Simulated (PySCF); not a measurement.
Molecule: `[SiH3][S][GeH2][GeH2][SiH3]`, Ge2H10SSi2.

Numbering as in the mapped SMILES `[SiH3:1][S:2][GeH2:3][GeH2:4][SiH3:5]`; H(Xn) means a hydrogen on atom n.

Geometry PBE0-D3(BJ)/def2-SVP throughout; GIAO in PySCF, gas phase, one conformer, non-relativistic; equivalent atoms averaged; functional PBE0.

Question: How do the absolute shieldings σ depend on the basis set? (ppm; last column core-seconds on shared hosts with different chips, so compare them loosely)

Answer: 
```
basis set  functions    Si1    Si5      S2     Ge3     Ge4  H(Ge3)  H(Si1)  H(Si5)  H(Ge4)  core-s
   STO-3G         73  564.1  607.8  1062.2  2163.4  2309.2   30.67   30.92   30.99   31.07     9.4
    6-31G        113  469.8  524.5   879.0  1760.4  1937.2   27.69   28.35   29.24   29.00      19
   6-31G*        138  437.9  482.9   844.8  1631.8  1805.4   26.75   27.24   28.05   28.07      24
  cc-pVDZ        158  462.5  505.5   843.4  1646.0  1810.3   26.25   26.70   27.58   27.46      31
 def2-SVP        168  458.5  502.2   855.7  1584.1  1756.3   26.31   26.72   27.62   27.54      28
 pcSseg-1        204  401.2  453.1   822.8  1463.8  1669.6   26.33   26.71   27.52   27.53      38
def2-TZVP        267  385.1  434.3   805.1  1501.3  1696.8   26.26   26.56   27.47   27.47      66
```

Question: Which nucleus moves most, in ppm?

Answer: Ge3 (germanium bonded to Ge, S, 2 H): from 1463.8 ppm with pcSseg-1 to 2163.4 ppm with STO-3G. The smallest spread is 3.52 ppm, at H(Si5).

Question: Taking the largest basis, def2-TZVP (267 functions), as the yardstick, rank the others by their worst heavy-atom deviation.

Answer: pcSseg-1 37.4 ppm (204 functions), def2-SVP 82.8 ppm (168 functions), 6-31G* 130.6 ppm (138 functions), cc-pVDZ 144.8 ppm (158 functions), 6-31G 259.2 ppm (113 functions), STO-3G 662.2 ppm (73 functions).

Relativistic effects, spin–orbit coupling among them, are left out; they matter for Ge and for the light atoms bonded to it.

A small basis that lands close on one nucleus may do so by chance; judge by the trend and by all nuclei.
